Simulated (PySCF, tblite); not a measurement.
One entry of a table of gas-phase calculations, keyed by method. Lists by class give the value and the number of equivalent atoms.

```json
{
 "formula": "C8H14NP",
 "smiles": "N#CCPC1CCCCC1",
 "charge": 0,
 "multiplicity": 1,
 "geometry_level": "GFN2-xTB",
 "atoms_angstrom": [
  ["N", 3.06, 2.195, 0.953],
  ["C", 2.924, 1.061, 0.877],
  ["C", 2.767, -0.353, 0.737],
  ["P", 2.103, -0.836, -0.963],
  ["C", 0.292, -0.389, -0.817],
  ["C", -0.006, 1.012, -0.291],
  ["C", -1.509, 1.275, -0.359],
  ["C", -2.273, 0.235, 0.455],
  ["C", -1.96, -1.172, -0.047],
  ["C", -0.458, -1.437, 0.006],
  ["H", 3.745, -0.833, 0.852],
  ["H", 2.097, -0.75, 1.504],
  ["H", 2.47, 0.368, -1.584],
  ["H", -0.068, -0.453, -1.855],
  ["H", 0.533, 1.762, -0.876],
  ["H", 0.324, 1.105, 0.746],
  ["H", -1.837, 1.233, -1.4],
  ["H", -1.722, 2.276, 0.021],
  ["H", -3.345, 0.424, 0.385],
  ["H", -1.988, 0.317, 1.507],
  ["H", -2.308, -1.276, -1.077],
  ["H", -2.487, -1.911, 0.561],
  ["H", -0.127, -1.397, 1.047],
  ["H", -0.239, -2.437, -0.377]
 ],
 "electronic_structure_code": "PySCF",
 "results": {
  "GFN2-xTB geometry": {
   "point_group": "C1",
   "rotational_constants_GHz": [1.81, 0.75, 0.614]
  },
  "PBE0/pcSseg-1 ground state and GIAO shieldings, non-relativistic": {
   "dipole_D": 3.36,
   "homo_eV": -7.23,
   "lumo_eV": 0.24,
   "shift_vs_computed_TMS_C_by_class_ppm": [
    [126.3, 1],
    [39.6, 1],
    [36.2, 2],
    [32.1, 2],
    [29.9, 1],
    [2.9, 1]
   ],
   "shift_vs_computed_TMS_H_by_class_ppm": [
    [4.05, 1],
    [2.08, 2],
    [2.06, 2],
    [1.99, 2],
    [1.79, 1],
    [1.47, 1],
    [1.44, 2],
    [1.33, 2],
    [1.2, 1]
   ],
   "shielding_other_nuclei_by_class_ppm": [
    ["N", -32.5, 1],
    ["P", 356.9, 1]
   ],
   "charges_hirshfeld_e_by_atom": [-0.23, 0.08, -0.09, 0.13, -0.06, -0.07, -0.07, -0.07, -0.07, -0.07, 0.07, 0.07, -0.01, 0.04, 0.04, 0.03, 0.04, 0.04, 0.04, 0.04, 0.04, 0.04, 0.03, 0.03]
  },
  "GFN2-xTB harmonic vibrations, gas phase": {
   "strongest_ir_bands_cm-1_km_per_mol_modes": [
    [2247.2, 145.8, 1],
    [2391.7, 263.8, 1],
    [2974.8, 45.0, 1],
    [2984.1, 134.4, 1],
    [2985.7, 114.3, 1],
    [2990.8, 77.0, 1]
   ],
   "zpe_kcal_per_mol": 127.4
  }
 }
}
```

A dipole of 3.36 D is allowed in C1, and pure rotational transitions are dipole-allowed. With B = h/(8π²I), that is 505.379 GHz u Å² over I, the principal moments of inertia are 279.3, 673.6 and 823.0 u Å² (most abundant isotopes). The zero-point energy, half the sum of the 66 harmonic wavenumbers, equals 44560 cm⁻¹ or 533 kJ/mol. The dipole equals about 11.2 × 10⁻³⁰ C·m (1 D = 3.33564 × 10⁻³⁰ C·m). The rotational constants make it an asymmetric top with κ = (2B − A − C)/(A − C) = -0.77, nearer the prolate limit (−1).

One conformer (not necessarily the lowest) at the GFN2-xTB geometry, without solvent or vibrations. NMR classes are plain means over equivalent atoms (diastereotopic ones count apart unless rotation or inversion swaps them), as if these changed places fast; in this geometry the members of some classes differ.

Wall time with 24 atoms in the input: PBE0/pcSseg-1 NMR shielding in PySCF, 45 s, on one thread of Intel Xeon 6975P-C. Time covers all that its run computed. The hosts were shared, so times are rough.
